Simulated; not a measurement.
Values are calculated unless marked as measured or tabulated.
Species: Bk45+. Configuration: [Kr] 4d10 4f6 (the NIST ground configuration). Code: a radial shooting solver on a logarithmic mesh with Libxc functionals. Model: Dirac Kohn-Sham, exchange-only PBE, spin-unpolarised, spherical densities, finite nucleus; open shells fill j = l - 1/2 first; Fermi nuclear charge, rms radius 5.82 fm (estimated from 0.836 A^(1/3) + 0.57 fm).

Normalised radial functions P(r) = r R(r) (large component), r in bohr:

| r | 4s1/2 | 4d3/2 |
|---|---|---|
| 0.001523 | 0.4557 | 0.0006 |
| 0.001936 | 0.5115 | 0.0010 |
| 0.002461 | 0.5645 | 0.0017 |
| 0.003129 | 0.6091 | 0.0029 |
| 0.003977 | 0.6369 | 0.0049 |
| 0.005056 | 0.6368 | 0.0086 |
| 0.006428 | 0.5946 | 0.0150 |
| 0.008171 | 0.4948 | 0.0262 |
| 0.01039 | 0.3233 | 0.0457 |
| 0.01321 | 0.0742 | 0.0789 |
| 0.01679 | -0.2408 | 0.1344 |
| 0.02134 | -0.5789 | 0.2236 |
| 0.02735 | -0.8636 | 0.3658 |
| 0.03477 | -0.9520 | 0.5625 |
| 0.0442 | -0.7323 | 0.8132 |
| 0.05618 | -0.1598 | 1.0804 |
| 0.07142 | 0.6288 | 1.2736 |
| 0.0908 | 1.2668 | 1.2476 |
| 0.1154 | 1.2800 | 0.8499 |
| 0.1467 | 0.4275 | 0.0361 |
| 0.1865 | -0.9560 | -1.0019 |
| 0.2371 | -2.0447 | -1.8385 |
| 0.3015 | -2.1782 | -2.0583 |
| 0.3832 | -1.4814 | -1.6099 |
| 0.4872 | -0.6506 | -0.8766 |
| 0.6193 | -0.1745 | -0.3146 |
| 0.7873 | -0.0257 | -0.0676 |
| 1.001 | -0.0018 | -0.0076 |

4s1/2: eigenvalue -3440.1 eV, 3 radial nodes at r = 0.0140, 0.0591, 0.159 bohr, <r> = 0.283 bohr, 90 % of the charge inside 0.403 bohr. 4d3/2: eigenvalue -2644.5 eV, 1 radial node at r = 0.148 bohr, <r> = 0.300 bohr, 90 % of the charge inside 0.440 bohr.

Timing: the run behind this took 0.12 s of wall time on one thread (processor not recorded).
